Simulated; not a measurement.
Reactions of C2H8AlNO2 (`C[N](C)[Al]([OH])[OH]`).

Calculated with an electronic-structure code (gas phase, PBE0-D4/def2-TZVP geometries, no zero-point term in ΔE). CBS: MP2 limit from def2 TZ/QZ plus the TZ coupled-cluster correction, frozen cores. This one scheme is used for every species. DFT in def2-TZVPP. No spin–orbit coupling; open shells (•) take unrestricted orbitals. Elements past krypton have def2 core potentials. For Br, In, Se outer-core shells are correlated without core-valence functions, which leaves a few kJ/mol of doubt a bond. Scalar relativity is left out up to krypton. Each species was taken in one conformer, which may not be the lowest.

| reaction | MP2/CBS(def2) (kJ/mol) | PBE0-D4 (kJ/mol) | PBE-D4 (kJ/mol) | CCSD/CBS(def2) (kJ/mol) |
| --- | --- | --- | --- | --- |
| `C[N](C)[Al]([OH])[OH]` + `B1C[SiH2]1` → `[OH][Al]([OH])[CH]1B[SiH2]1` + `CNC` | 9 | 2 | 4 | 12 |
| `C[N](C)[Al]([OH])[OH]` + `[NH2][AlH][OH]` → `C[O][AlH][NH2]` + `C[NH][Al]([OH])[OH]` | 38 | 31 | 32 | 31 |
| `C[N](C)[Al]([OH])[OH]` + `O[SiH3]` → `[OH][Al]([OH])[O][SiH3]` + `CNC` | -76 | -74 | -69 | -80 |
| `C[N](C)[Al]([OH])[OH]` + CH₃OH → `C[O][Al]([OH])[OH]` + `CNC` | -48 | -47 | -45 | -51 |
| `C[N](C)[Al]([OH])[OH]` + H₂Se → `[OH][Al]([OH])[SeH]` + `CNC` | -36 | -39 | -37 | -35 |
| `C[N](C)[Al]([OH])[OH]` → `[OH][Al][OH]`• + `C[N]C`• | 434 | 379 | 373 | 403 |
| `C[N](C)[Al]([OH])[OH]` + `Cl[Si]Br` → `[OH][Al]([OH])[Br]` + `CN(C)[Si]Cl` | -83 | -76 | -72 | -77 |
| `C[N](C)[Al]([OH])[OH]` → `[OH][AlH][OH]` + `C=NC` | 204 | 201 | 186 | 192 |
| `C[N](C)[Al]([OH])[OH]` + `C[O][In]([OH])[O][SiH3]` → `C[O][Al]([OH])[OH]` + `C[N](C)[In]([OH])[O][SiH3]` | -45 | -37 | -32 | -43 |
| `C[N](C)[Al]([OH])[OH]` + NH₃ → `[NH2][Al]([OH])[OH]` + `CNC` | -3 | -4 | -2 | -6 |

Give the CCSD(T)/CBS values in the same order. (Estimate.)

The calculation gave: 10, 34, -77, -49, -34, 410, -78, 191, -41, -4 kJ/mol.

Largest T1 diagnostic: 0.016, for `C[O][In]([OH])[O][SiH3]`.

Wall times of runs on species here (3 to 17 atoms): PBE-D4/def2-TZVPP single point (24 runs), 0.45 to 9 s each on 2 to 4 threads, plus one NVIDIA H100 GPU for one of the runs; PBE0-D4/def2-TZVP vibrational analysis (19 runs), 4.5 s to 4.1 min each on 2 to 4 threads. They ran on various AMD EPYC, Arm Neoverse and Intel Xeon processors (where recorded). Some hosts and some GPUs were shared with other jobs. The program was a development build.
